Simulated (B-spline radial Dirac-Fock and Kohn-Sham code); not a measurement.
# How the binding energies of Lr⁴²⁺ add up

System: lawrencium as Lr⁴²⁺, [Kr] 4d10 4f14 5s1; nuclear rms radius 5.9465 fm (A = 266).

Model: multi-electron Dirac-Fock with separately optimised hole states, Breit and Lamb-shift corrections added in first order. Program: a radial atomic solver. Correlation and solid-state effects are left out. Energies are counted from the vacuum level. Subshells whose hole state is unreliable or did not converge are left out.

All terms are in eV, carry their sign (relaxation lowers the binding energy) and add up to the binding energy; ⟨r⟩ is the mean radius of the orbital in the initial state.

```
subshell  −ε (Koopmans)  relaxation    Breit      QED  binding energy  ⟨r⟩ (bohr)
       K       155758.5      -95.25  -717.62  -386.02        154559.6       0.011
      L1        31880.3      -49.08   -95.55   -69.19         31666.4       0.047
      L2        30906.8      -55.25  -158.51    -9.94         30683.1       0.037
      L3        24063.5      -46.67   -76.12   -10.02         23930.7       0.049
      M1         9523.5      -21.82   -20.69   -16.23          9464.7       0.123
      M2         9075.9      -23.02   -34.11    -2.89          9015.9       0.115
      M3         7431.9      -18.72   -15.67    -2.92          7394.6       0.136
      M4         6749.0      -22.43   -14.92     0.91          6712.6       0.116
      M5         6442.1      -21.09   -10.21     0.20          6411.0       0.122
      N2         3449.7       -5.04    -9.40    -0.77          3434.5       0.259
      N3         2979.8       -3.54    -4.06    -0.82          2971.4       0.295
      N4         2651.8       -4.02    -3.52     0.24          2644.5       0.287
      N5         2568.0       -3.58    -2.28     0.05          2562.2       0.297
      N6         2141.4       -4.59    -1.24     0.26          2135.8       0.275
      N7         2117.5       -4.33    -0.66     0.17          2112.6       0.279
      O1         1817.4       -0.51    -2.11    -1.61          1813.2       0.491
```

For the deepest level, K (1s), the Breit terms make up -0.464 % of the binding energy, QED -0.250 % and orbital relaxation -0.062 %.

Spin-orbit splittings: 2p 6752.4 eV, 3p 1621.2 eV, 3d 301.6 eV, 4p 463.1 eV, 4d 82.37 eV, 4f 23.21 eV.

Going to the tabulated ground configuration of the next ion removes an electron from O1 (5s), computed at 1813.2 eV. NIST lists 1810 ± 90 eV as the ionisation energy of this species (theoretical), -3.18 eV from the computed value, within the stated uncertainty.
